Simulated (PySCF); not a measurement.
C4H4BN, SMILES C#CB1CN=C1.

Geometry optimised at B3LYP-D3(BJ)/def2-SVP. This is a generated structure with no PubChem entry under its InChIKey; it may be hypothetical.

Two levels are set side by side: TDA-PBE/def2-SVPD (PySCF) and TDA-PBE0/def2-SVPD (PySCF). Vertical, same geometry. The lowest singlet is HOMO→LUMO 94 % with PBE and HOMO→LUMO 87 % with the other functional; states are paired by order. Differences are taken from unrounded values.

| quantity | TDA-PBE |
|---|---|
| lowest singlet excitation (eV) | 3.47 |
| lowest triplet excitation (TDA) (eV) | 2.46 |
| first bright state (f over 0.05) (eV) | 5.09 |
| its oscillator strength | 0.08 |

These are the TDA-PBE values. What does TDA-PBE0 give? (The exact figures need the calculation; the answer reports its results.)


```tsv
quantity	TDA-PBE0	TDA-PBE minus TDA-PBE0
lowest singlet excitation (eV)	3.76	-0.29
lowest triplet excitation (TDA) (eV)	2.65	-0.19
first bright state (f over 0.05) (eV)	5.54	-0.45
its oscillator strength	0.09	-0.01
```

Functionals without exact exchange tend to place singlet excitations lower, as here. Differences between two approximate levels are no errors against the true value.

Rough cost on one machine, each run with all the roots and properties that it gave: TDA-PBE0 against TDA-PBE within a factor of 2.
